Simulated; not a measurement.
Born–Oppenheimer molecular dynamics of BBrH5N (8 atoms, charge 0, multiplicity 1). It starts at the highest image of a converged band, a first-order saddle point between two minima.

All numbers below come from RKS PBE0-D4/def2-mTZVP.

- ensemble: NVE (velocity Verlet)
- time step: 0.5 fs
- steps asked: 200
- starting velocities drawn for: 100 K
- seed: 8135

Frames 2.5 fs apart, positions in Å, forces in eV/Å.

Velocities at 40.0 fs (Å/ps):

```
B 6.86 0.13 8.69
Br -0.41 1.47 -3.39
H -0.31 -20.06 2.19
H -10.00 1.64 9.53
H -1.74 5.20 -12.04
N -2.49 -6.44 10.20
H -2.72 -10.54 15.69
H 8.25 -5.02 18.75
```

```xyz
8
Properties=species:S:1:pos:R:3:forces:R:3 time_fs=40.0 energy_less_start_eV=-0.241 T=411
B -0.611 -0.577 0.326 0.14 0.16 0.86
Br -0.138 1.069 -2.239 0.76 0.07 0.69
H -1.629 -0.008 0.538 -0.07 0.22 -0.01
H -0.613 -1.620 -0.195 0.14 -0.54 -0.46
H 0.708 0.922 -0.996 -0.81 0.07 -1.04
N 0.585 -0.060 0.857 -0.36 -0.02 -0.33
H 1.483 -0.497 0.792 0.23 -0.34 -0.01
H 0.610 0.778 1.401 -0.04 0.38 0.31
8
Properties=species:S:1:pos:R:3:forces:R:3 time_fs=42.5 energy_less_start_eV=-0.286 T=469
B -0.594 -0.577 0.350 -0.73 -0.65 0.34
Br -0.139 1.073 -2.248 0.23 0.14 -0.03
H -1.633 -0.049 0.544 -0.11 0.45 0.06
H -0.631 -1.631 -0.184 0.33 -0.21 -0.29
H 0.683 0.937 -1.053 -0.26 0.01 -0.31
N 0.579 -0.076 0.882 0.89 0.74 0.51
H 1.480 -0.533 0.831 -0.20 -0.11 -0.04
H 0.628 0.769 1.452 -0.17 -0.37 -0.25
8
Properties=species:S:1:pos:R:3:forces:R:3 time_fs=45.0 energy_less_start_eV=-0.244 T=415
B -0.581 -0.580 0.376 -1.59 -1.33 -0.25
Br -0.140 1.077 -2.256 -0.81 0.28 -1.47
H -1.642 -0.064 0.553 0.14 0.39 0.06
H -0.631 -1.653 -0.190 0.42 0.39 0.07
H 0.645 0.952 -1.124 0.81 -0.13 1.17
N 0.576 -0.088 0.909 1.51 0.57 0.66
H 1.467 -0.575 0.867 -0.31 0.07 -0.04
H 0.637 0.743 1.491 -0.17 -0.24 -0.19
8
Properties=species:S:1:pos:R:3:forces:R:3 time_fs=47.5 energy_less_start_eV=-0.270 T=449
B -0.577 -0.591 0.400 -1.70 -1.12 -0.38
Br -0.141 1.081 -2.265 -0.75 0.25 -1.35
H -1.643 -0.057 0.566 0.33 0.21 0.03
H -0.606 -1.654 -0.193 0.34 0.46 0.19
H 0.650 0.960 -1.133 0.75 -0.12 1.09
N 0.579 -0.099 0.939 0.82 -0.13 0.06
H 1.440 -0.615 0.902 0.26 -0.08 -0.01
H 0.637 0.707 1.522 -0.04 0.53 0.37
8
Properties=species:S:1:pos:R:3:forces:R:3 time_fs=50.0 energy_less_start_eV=-0.346 T=545
B -0.582 -0.607 0.423 -0.92 -0.20 -0.03
Br -0.142 1.085 -2.276 0.33 0.09 0.20
H -1.625 -0.037 0.581 0.19 0.07 0.02
H -0.561 -1.631 -0.186 0.14 -0.05 -0.02
H 0.695 0.962 -1.085 -0.34 0.01 -0.40
N 0.586 -0.110 0.970 0.16 -0.07 0.02
H 1.425 -0.658 0.936 0.39 0.04 0.09
H 0.634 0.695 1.569 0.05 0.11 0.12
8
Properties=species:S:1:pos:R:3:forces:R:3 time_fs=52.5 energy_less_start_eV=-0.295 T=480
B -0.592 -0.624 0.445 0.27 0.62 0.36
Br -0.144 1.089 -2.286 0.85 0.01 0.95
H -1.598 -0.013 0.597 -0.15 0.00 0.02
H -0.508 -1.611 -0.181 -0.09 -0.51 -0.23
H 0.722 0.964 -1.055 -0.87 0.06 -1.09
N 0.594 -0.121 1.000 -0.03 -0.07 0.18
H 1.430 -0.698 0.975 -0.07 0.45 0.15
H 0.633 0.689 1.623 0.09 -0.56 -0.34
8
Properties=species:S:1:pos:R:3:forces:R:3 time_fs=55.0 energy_less_start_eV=-0.313 T=504
B -0.600 -0.639 0.469 1.24 0.66 0.29
Br -0.145 1.093 -2.295 0.57 0.03 0.58
H -1.579 0.011 0.614 -0.31 -0.12 0.00
H -0.461 -1.617 -0.187 -0.34 -0.23 0.00
H 0.702 0.969 -1.086 -0.57 0.02 -0.70
N 0.602 -0.132 1.031 -0.61 -0.66 -0.25
H 1.434 -0.712 1.023 -0.05 0.37 0.08
H 0.638 0.656 1.661 0.07 -0.08 -0.01
8
Properties=species:S:1:pos:R:3:forces:R:3 time_fs=57.5 energy_less_start_eV=-0.295 T=480
B -0.602 -0.649 0.495 1.54 0.45 -0.01
Br -0.145 1.098 -2.304 -0.42 0.17 -0.80
H -1.577 0.027 0.632 -0.14 -0.33 -0.03
H -0.433 -1.636 -0.193 -0.52 0.26 0.36
H 0.651 0.974 -1.153 0.43 -0.11 0.70
N 0.606 -0.146 1.061 -1.19 -0.81 -0.51
H 1.437 -0.707 1.075 0.35 -0.11 -0.07
H 0.646 0.619 1.699 -0.04 0.48 0.34
8
Properties=species:S:1:pos:R:3:forces:R:3 time_fs=60.0 energy_less_start_eV=-0.270 T=449
B -0.596 -0.658 0.521 1.17 0.41 -0.16
Br -0.146 1.102 -2.314 -0.91 0.24 -1.50
H -1.582 0.024 0.648 0.10 -0.45 -0.01
H -0.436 -1.641 -0.179 -0.49 0.31 0.40
H 0.624 0.973 -1.182 0.92 -0.19 1.42
N 0.607 -0.164 1.089 -0.62 -0.14 0.28
H 1.457 -0.705 1.124 0.03 -0.10 -0.21
H 0.652 0.604 1.752 -0.21 -0.07 -0.22
8
Properties=species:S:1:pos:R:3:forces:R:3 time_fs=62.5 energy_less_start_eV=-0.353 T=555
B -0.583 -0.664 0.546 0.52 0.46 -0.11
Br -0.147 1.107 -2.325 0.02 0.08 -0.14
H -1.582 -0.005 0.663 0.13 -0.29 0.06
H -0.468 -1.631 -0.142 -0.26 -0.13 0.08
H 0.643 0.962 -1.136 -0.01 -0.04 0.08
N 0.604 -0.182 1.119 0.33 0.14 0.79
H 1.477 -0.709 1.160 -0.46 0.08 -0.29
H 0.646 0.586 1.793 -0.26 -0.30 -0.47
8
Properties=species:S:1:pos:R:3:forces:R:3 time_fs=65.0 energy_less_start_eV=-0.334 T=530
B -0.567 -0.667 0.570 -0.09 0.23 -0.13
Br -0.149 1.111 -2.336 0.75 -0.07 1.00
H -1.576 -0.050 0.682 -0.07 0.08 0.17
H -0.515 -1.628 -0.100 0.01 -0.51 -0.22
H 0.664 0.949 -1.085 -0.74 0.10 -1.03
N 0.603 -0.200 1.151 0.37 -0.05 0.35
H 1.475 -0.710 1.180 -0.09 -0.13 -0.23
H 0.625 0.556 1.811 -0.14 0.36 0.11
8
Properties=species:S:1:pos:R:3:forces:R:3 time_fs=67.5 energy_less_start_eV=-0.330 T=526
B -0.552 -0.669 0.594 -0.70 -0.50 -0.46
Br -0.150 1.116 -2.346 0.70 -0.09 0.97
H -1.574 -0.090 0.711 -0.17 0.35 0.22
H -0.561 -1.651 -0.070 0.25 -0.24 -0.11
H 0.644 0.940 -1.089 -0.69 0.11 -1.00
N 0.603 -0.218 1.185 0.14 0.19 0.20
H 1.468 -0.718 1.186 0.40 -0.26 -0.08
H 0.597 0.543 1.832 0.08 0.43 0.26
```

Of the whole run (100 fs, mean temperature of the second half 517 K): The conserved energy stayed within 0.077 meV per atom of its start (net change 0.029 meV per atom), so the integration is sound. The system heated up, since it started high on the potential surface and ran downhill. A run of 0.1 ps of so small a system gives no equilibrium averages. The orbitals stay closed-shell, which can raise the energy where a bond breaks towards radicals; this wasn't checked here.

The run took 4.2 min on 2 threads of AMD EPYC 7R13 Processor (Zen 3), with other jobs on the host, peak memory 0.19 GiB.
